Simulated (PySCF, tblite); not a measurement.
Isomers of C6H10FN3, one GFN2-xTB conformer each. Single-point energies are computed at PBE0/pcSseg-1 (PySCF, gas phase, no added dispersion term), electronic only.

Question: Rank them by PBE0/pcSseg-1 energy, lowest first (kcal/mol).
A. `[CH3:1][CH2:2][C@@H:3]([CH3:4])[n:5]1[n:6][cH:7][c:8]([F:9])[n:10]1` with C1–C2–C3–C4 173°, C2–C3–N5–N6 123°
B. `CC(C)(C)N1C=C(F)N=N1`
C. `[CH3:1][c:2]1[c:3]([F:4])[n:5][n:6][n:7]1[CH:8]([CH3:9])[CH3:10]` with N6–N7–C8–C9 61°
D. `[CH3:1][CH2:2][CH2:3][CH2:4][n:5]1[cH:6][c:7]([F:8])[n:9][n:10]1` with C1–C2–C3–C4 -179°, C2–C3–C4–N5 -65°, C3–C4–N5–C6 101°
E. `n1cc(n(C(C)(C)C)n1)F`
F. `[CH3:1][CH:2]([CH3:3])[CH2:4][n:5]1[cH:6][c:7]([F:8])[n:9][n:10]1` with C1–C2–C4–N5 174°, C2–C4–N5–C6 96°

Answer: A (0.0), C (1.9), B (5.5), F (7.6), D (8.6), E (9.4).

Neighbours under 2.5 kcal/mol apart (CC[C@@H](C)n1ncc(F)n1 and Cc1c(F)nnn1C(C)C; CC(C)(C)n1cc(F)nn1 and CC(C)Cn1cc(F)nn1; CC(C)Cn1cc(F)nn1 and CCCCn1cc(F)nn1; CCCCn1cc(F)nn1 and CC(C)(C)n1nncc1F) can change places with a better method, another conformer or zero-point energy. GFN2-xTB itself gives, in the same order: 0.0, 0.7, 3.1, 6.5, 8.2, 4.1. Both levels put the same isomer lowest; measured from each level's own lowest isomer, the values differ by up to 5.3 kcal/mol (CC(C)(C)n1nncc1F: 4.1 against 9.4).

Question: Which frontier levels, dipoles and rotational constants go with these structures?

Answer: 
```
               SMILES  HOMO (eV, PBE0/pcSseg-1)  LUMO (eV)  dipole (D)       A, B, C (MHz)
CC[C@@H](C)n1ncc(F)n1                     -7.53      -0.17        1.95  2256, 884.1, 830.0
     Cc1c(F)nnn1C(C)C                     -7.07      -0.08        5.58  2491, 941.8, 804.5
   CC(C)(C)n1cc(F)nn1                     -7.33      -0.18        5.44  2936, 864.2, 782.0
     CC(C)Cn1cc(F)nn1                     -7.43      -0.30        5.36  3526, 695.7, 639.2
       CCCCn1cc(F)nn1                     -7.43      -0.30        5.33  2599, 708.2, 639.9
     CC(C)(C)n1nncc1F                     -7.51       0.17        3.73   2059, 1281, 956.0
```

Question: What happens when harmonic zero-point energies from GFN2-xTB frequencies are added?

Answer: 
| SMILES | ZPE (kcal/mol) | electronic (kcal/mol) | with ZPE (kcal/mol) |
| --- | --- | --- | --- |
| CC[C@@H](C)n1ncc(F)n1 | 101.3 | 0.0 | 0.0 |
| Cc1c(F)nnn1C(C)C | 100.6 | 1.9 | 1.2 |
| CC(C)(C)n1cc(F)nn1 | 100.8 | 5.5 | 4.9 |
| CC(C)Cn1cc(F)nn1 | 101.2 | 7.6 | 7.4 |
| CCCCn1cc(F)nn1 | 101.4 | 8.6 | 8.7 |
| CC(C)(C)n1nncc1F | 100.8 | 9.4 | 8.9 |

The zero-point energies span 0.8 kcal/mol. The order is unchanged.

Wall-clock times with 20 atoms in the input, where recorded: PBE0/pcSseg-1 NMR shielding in PySCF (6 runs), 50 s to 2.4 min each. They ran on one thread of Arm Neoverse V1 (where recorded). The times give a sense of scale. Some hosts were shared with other jobs, which can slow a run.
